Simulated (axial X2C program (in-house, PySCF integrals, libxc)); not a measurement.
What spin–orbit coupling does to SiAt

All values were computed with an in-house relativistic program for diatomic molecules. Spin-free means the one-electron spin-free X2C Hamiltonian; two-component (2c) means X2C with spin–orbit coupling and atomic mean-field two-electron Coulomb and Gaunt terms, so the difference of the two also holds small scalar two-electron terms. Basis: At dyall-cv3z [12s14p10d5f1g], Si dyall-v3z [8s7p2d1f] (cores contracted in-house); Gaussian nuclei, density fitting, unrestricted open shells. Masses: At 209.987 u, Si 27.977 u.

Spin-free state: M_S = 1/2, Λ = 1 (beyond evenly filled blocks: π+α); fragments At + Si.

```tsv
level	Re (Å)	ωe (cm⁻¹)	De (eV)	μ (D)
PBE0	2.539	334.0	2.995	0.31
BHandHLYP	2.552	326.4	2.680	0.76
```

Dipoles are positive if Si is the positive end.

Within this multiplet, which Ω should lie lowest by the rule for regular and inverted multiplets?

The open π shell holds one electron, so the multiplet is regular: Ω = Λ − 1/2 = 1/2. The PBE0 2c search agrees.

Two-component determinant lowest at the distance of the search:

Ω = 1/2 (⟨Sz⟩ = -0.49, ⟨Lz⟩ = 0.99 at PBE0); fragments At + Si.

```json
{"level": "PBE0", "Re (Å)": "2.556", "ωe (cm⁻¹)": "322.5", "De (eV)": "2.445", "μ (D)": "-0.27"}
{"level": "BHandHLYP", "Re (Å)": "2.567", "ωe (cm⁻¹)": "316.6", "De (eV)": "n/a", "μ (D)": "0.20"}
```

From the two tables, how do the constants change at the PBE0 level (2c against spin-free)?

At the PBE0 level Re rises by 0.017 Å and ωe falls by 11.5 cm⁻¹; De is not compared, since the atomic limits differ or miss part of their spin–orbit lowering.

The state is one determinant whose occupation by symmetry is held fixed; it was picked as the lowest of a PBE0 search that is not exhaustive. De is counted from the lowest determinant-based energies of the atoms at the same level, without counterpoise correction. De is not given where an atomic determinant may have missed its ground term or J level, or where the truncated virtual space spoils (T). Density functionals use the spin component along the axis (collinear). The 2c atoms are single determinants rather than J levels; their spin–orbit lowering is only partly caught, and De is too large by that part. This holds for PBE0. Without a current term, density functionals place determinants with orbital angular momentum somewhat too high.

Time and hardware: 4 timed runs behind this (inputs of 2 atoms) took 5.9 to 10 s of wall time each, on one thread (processor not recorded).
